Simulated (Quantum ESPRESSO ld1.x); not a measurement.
Species: Md96+. Configuration: [He] 2s2 2p1. Calculated with ld1.x of Quantum ESPRESSO 7.5: Dirac Kohn-Sham, relativistic LDA (MacDonald-Vosko exchange, VWN5 correlation), spin-unpolarised, spherical densities, point nucleus; open shells fill j = l - 1/2 first.

Unscreened Slater integrals over Kohn-Sham orbitals (cm^-1). Large and small components are both included. Empty in this configuration: 2p3/2.

F0(2p1/2,2p1/2): 5391500
F0(2p1/2,2s1/2): 4661400
G1(2p1/2,2s1/2): 2190600
F0(2p1/2,1s1/2): 7651200
G1(2p1/2,1s1/2): 1141900
F0(2p1/2,2p3/2): 4616700
G2(2p1/2,2p3/2): 1812700
F0(2s1/2,2s1/2): 4240600
F0(2s1/2,1s1/2): 6330500
G0(2s1/2,1s1/2): 925900
F0(2s1/2,2p3/2): 4144800
G1(2s1/2,2p3/2): 2338300
F0(1s1/2,1s1/2): 1.8017e+07
F0(1s1/2,2p3/2): 5649000
G1(1s1/2,2p3/2): 878180
F0(2p3/2,2p3/2): 4140100
F2(2p3/2,2p3/2): 1969800

Timing: the run behind this needed 0.61 s on one thread of Intel Xeon at 2.6 GHz. The host was shared with other jobs, which can slow a run.
